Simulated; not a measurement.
The numbers below are computed, except where a source is named.
Species: Pa V. Configuration: [Rn] 5f1.

Code: a radial shooting solver on a logarithmic mesh with Libxc functionals. Model: non-relativistic Kohn-Sham, BLYP, spin-polarised, spherical densities, point nucleus; open shells are filled with parallel spins first (spin-orbit coupling, left out, can overturn this in heavy ions); relativity is left out, which matters for an element this heavy.

Energy parts (eV):
total: -680542.84
kinetic: 680427.53
electron-nucleus: -1611066.46
Hartree: 261718.67
exchange-correlation: -11622.59

Orbitals (lengths in bohr, moments of r in powers of bohr; <r^-3> diverges for s and p1/2):
[
 {"orbital": "1s up", "occ.": "1", "eigenvalue (eV)": "-98238.68", "<r^-3>": "-"},
 {"orbital": "1s down", "occ.": "1", "eigenvalue (eV)": "-98238.68", "<r^-3>": "-"},
 {"orbital": "2s up", "occ.": "1", "eigenvalue (eV)": "-17024.46", "<r^-3>": "-"},
 {"orbital": "2s down", "occ.": "1", "eigenvalue (eV)": "-17024.45", "<r^-3>": "-"},
 {"orbital": "2p up", "occ.": "3", "eigenvalue (eV)": "-16465.52", "<r^-3>": "27190"},
 {"orbital": "2p down", "occ.": "3", "eigenvalue (eV)": "-16465.52", "<r^-3>": "27190"},
 {"orbital": "3s up", "occ.": "1", "eigenvalue (eV)": "-4298.735", "<r^-3>": "-"},
 {"orbital": "3s down", "occ.": "1", "eigenvalue (eV)": "-4298.601", "<r^-3>": "-"},
 {"orbital": "3p up", "occ.": "3", "eigenvalue (eV)": "-4026.089", "<r^-3>": "6136"},
 {"orbital": "3p down", "occ.": "3", "eigenvalue (eV)": "-4025.966", "<r^-3>": "6137"},
 {"orbital": "3d up", "occ.": "5", "eigenvalue (eV)": "-3516.553", "<r^-3>": "1115"},
 {"orbital": "3d down", "occ.": "5", "eigenvalue (eV)": "-3516.463", "<r^-3>": "1115"},
 {"orbital": "4s up", "occ.": "1", "eigenvalue (eV)": "-1102.924", "<r^-3>": "-"},
 {"orbital": "4s down", "occ.": "1", "eigenvalue (eV)": "-1102.873", "<r^-3>": "-"},
 {"orbital": "4p up", "occ.": "3", "eigenvalue (eV)": "-977.7687", "<r^-3>": "1571"},
 {"orbital": "4p down", "occ.": "3", "eigenvalue (eV)": "-977.7136", "<r^-3>": "1571"},
 {"orbital": "4d up", "occ.": "5", "eigenvalue (eV)": "-744.6211", "<r^-3>": "261.2"},
 {"orbital": "4d down", "occ.": "5", "eigenvalue (eV)": "-744.5543", "<r^-3>": "261.2"},
 {"orbital": "4f up", "occ.": "7", "eigenvalue (eV)": "-422.3820", "<r^-3>": "66.42"},
 {"orbital": "4f down", "occ.": "7", "eigenvalue (eV)": "-422.2751", "<r^-3>": "66.42"},
 {"orbital": "5s up", "occ.": "1", "eigenvalue (eV)": "-268.9564", "<r^-3>": "-"},
 {"orbital": "5s down", "occ.": "1", "eigenvalue (eV)": "-268.4414", "<r^-3>": "-"},
 {"orbital": "5p up", "occ.": "3", "eigenvalue (eV)": "-221.0302", "<r^-3>": "368.9"},
 {"orbital": "5p down", "occ.": "3", "eigenvalue (eV)": "-220.4792", "<r^-3>": "369.7"},
 {"orbital": "5d up", "occ.": "5", "eigenvalue (eV)": "-137.6169", "<r^-3>": "50.76"},
 {"orbital": "5d down", "occ.": "5", "eigenvalue (eV)": "-136.9969", "<r^-3>": "50.89"},
 {"orbital": "5f up", "occ.": "1", "eigenvalue (eV)": "-44.7759", "<r^-3>": "6.729"},
 {"orbital": "5f down", "occ.": "0", "eigenvalue (eV)": "-44.1475", "<r^-3>": "6.707"},
 {"orbital": "6s up", "occ.": "1", "eigenvalue (eV)": "-69.3658", "<r^-3>": "-"},
 {"orbital": "6s down", "occ.": "1", "eigenvalue (eV)": "-68.9015", "<r^-3>": "-"},
 {"orbital": "6p up", "occ.": "3", "eigenvalue (eV)": "-55.1129", "<r^-3>": "68.63"},
 {"orbital": "6p down", "occ.": "3", "eigenvalue (eV)": "-54.7311", "<r^-3>": "67.83"}
]

The highest occupied level is 5f up at -44.776 eV. For comparison, the ionisation energy in NIST's Atomic Spectra Database is 44.3 eV (theoretical). In exact Kohn-Sham theory the highest level is minus the ionisation energy, but local and semilocal functionals leave it too shallow, through self-interaction and a potential that decays too fast; potentials with the right tail come closer. The electron density at the nucleus is 5.438e+05 e/bohr^3. Summed over all electrons, <r^2> = 50.56 bohr^2, which gives a Langevin (diamagnetic) susceptibility term of -40 x 10^-6 cm^3/mol. Virial ratio -V/T = 2.00017. The density falls to 0.001 e/bohr^3 at r = 3.55 bohr. Spin moment in Bohr magnetons: 1. The spin density at the nucleus is -0.1199 e/bohr^3 (1s 0.0010, 2s -0.0452, 3s -0.1383, 4s 0.0638, 5s -0.7733, 6s 0.7722).

Run time: the run behind this took 0.19 s of wall time on one thread (processor not recorded).
